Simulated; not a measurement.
Reactions of CH7NSSi2, SMILES `N[SiH]1[SiH2]CS1`.

Program: an electronic-structure code. Geometries: PBE0-D4/def2-TZVP. ΔE: electronic, gas phase. CCSD(T)/CBS is the MP2 limit (def2-TZVPP, def2-QZVPP) plus CCSD(T) − MP2 in def2-TZVPP, frozen cores. This one scheme is used for every species, atoms too. DFT in def2-TZVPP. No spin–orbit coupling; open shells (•) take unrestricted orbitals. Spin–orbit coupling would lower the free atoms: a little for C, S, Si. One conformer a species, not always the lowest.

```json
{"reaction": "`N[SiH]1[SiH2]CS1` → `C1N[SiH2]S[SiH2]1`", "B2PLYP (eV)": "-0.70", "PBE-D4 (eV)": "-0.54"}
{"reaction": "`N[SiH]1[SiH2]CS1` + H₂O → `O[SiH]1[SiH2]CS1` + NH₃", "B2PLYP (eV)": "-0.43", "PBE-D4 (eV)": "-0.38"}
{"reaction": "`N[SiH]1[SiH2]CS1` + H₂ → `C1[SiH2][SiH2]S1` + NH₃", "B2PLYP (eV)": "0.39", "PBE-D4 (eV)": "0.41"}
{"reaction": "`N[SiH]1[SiH2]CS1` → C• + 7 H• + N• + S• + 2 Si•", "B2PLYP (eV)": "41.69", "PBE-D4 (eV)": "42.91"}
{"reaction": "`N[SiH]1[SiH2]CS1` + H–F → `F[SiH]1[SiH2]CS1` + NH₃", "B2PLYP (eV)": "-0.84", "PBE-D4 (eV)": "-0.76"}
{"reaction": "`N[SiH]1[SiH2]CS1` → `N=C([SiH3])S[SiH3]`", "B2PLYP (eV)": "1.73", "PBE-D4 (eV)": "1.80"}
```

(1) Give the CCSD(T)/CBS values in the same order. (An estimate is asked.)

Largest T1 diagnostic: 0.014, for `N=C([SiH3])S[SiH3]`.

Answers

(1) Computed: -0.69, -0.38, 0.42, 42.40, -0.77, 1.86 eV.

Wall times of runs on species here (2 to 12 atoms): CCSD(T)/def2-QZVPP single point (4 runs), 0.15 to 10 s each on 2 threads; CCSD(T)/def2-TZVPP single point (10 runs), 0.1 s to 4.1 min each on 2 to 4 threads. They ran on various AMD EPYC and Arm Neoverse processors (where recorded). Some hosts were shared, so the times are rough. The program was a development build.
